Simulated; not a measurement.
Reaction (redistribution): `BC[SiH2]N=C=C` + `BCBO` → `BC[SiH2]BO` + `BCN=C=C`

Isolated molecules relaxed with PBE0-D4/def2-TZVP; ΔE leaves out vibrations. CCSD(T)/CBS adds triple-zeta CCSD(T) − MP2 to the extrapolated MP2 energy (def2 sets, frozen cores). DFT in def2-TZVPP. Each species was taken in one conformer, which may not be the lowest.

```json
{"level": "PBE", "ΔE (kJ/mol)": "154.0"}
{"level": "r2SCAN", "ΔE (kJ/mol)": "174.3"}
{"level": "MP2/def2-TZVPP", "ΔE (kJ/mol)": "187.0"}
{"level": "SCS-MP2/def2-TZVPP", "ΔE (kJ/mol)": "183.3"}
```

Problem. What does CCSD(T)/CBS give? (Estimate.)

Solution. Computed: +175.6 kJ/mol. The listed levels differ from it by -21.6, -1.3, 11.4, 7.7 kJ/mol.

Largest T1 diagnostic among the species: 0.014.

In def2-TZVPP, CCSD(T) changes the Hartree–Fock value by −20.0 kJ/mol (the triples alone add −2.7 kJ/mol) and MP2 changes it by −6.7 kJ/mol. From PBE to PBE0 (25 % exact exchange), in def2-TZVPP and without D4, ΔE moves by +10.0 kJ/mol.

CCSD(T)/CBS has its own doubt, a few kJ/mol and more with outer-core shells, so smaller differences from it don't rank the levels.

Wall times of runs on species here (10 to 14 atoms): PBE0-D4/def2-TZVPP single point (4 runs), 2.3 to 4.4 s each; CCSD(T)/def2-TZVPP single point (4 runs), 57 s to 19 min each. They ran on 2 to 4 threads of Arm Neoverse V1 or Arm Neoverse V2. The hosts were shared, and the program was a development build.
